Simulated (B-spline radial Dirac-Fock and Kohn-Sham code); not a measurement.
The computed values come from a radial atomic solver: Dirac-Fock (average of configuration) total-energy differences with a finite nucleus, the Breit interaction including its frequency dependence, and self-energy and vacuum-polarisation corrections. Free atoms and ions in their tabulated ground configurations, energies from the vacuum level.

**Question.** Order these levels by binding energy, lowest first.
A. Rn³⁺ 3d5/2
B. Ge⁺ 2s
C. Cf³⁺ 4p3/2
D. Eu⁶⁺ 3p3/2
E. Pm⁷⁺ 3d3/2
F. Es⁶⁺ 4p1/2

**Answer.** E (1170.2 eV), C (1333.8 eV), B (1436.7 eV), D (1584.0 eV), F (1794.0 eV), A (2926.7 eV).

**Question.** Order these levels by binding energy, lowest first.
A. At³⁺ 4d5/2
B. Rf³⁺ 5p1/2
C. Pr²⁺ 3d3/2
D. Cf²⁺ 5s
E. Bi⁴⁺ 4p1/2
F. Es⁴⁺ 4f7/2

**Answer.** D (441.1 eV), B (488.9 eV), A (543.7 eV), F (604.4 eV), E (864.4 eV), C (967.4 eV).

**Question.** Order these levels by binding energy, lowest first.
A. Ra⁶⁺ 3p3/2
B. Gd⁷⁺ 3p1/2
C. Ho²⁺ 3p1/2
D. Ta³⁺ 3s
E. Pu 3d3/2
F. Bk⁶⁺ 4s

**Answer.** B (1810.3 eV), F (1852.4 eV), C (1942.0 eV), D (2752.0 eV), A (3868.5 eV), E (3976.6 eV).
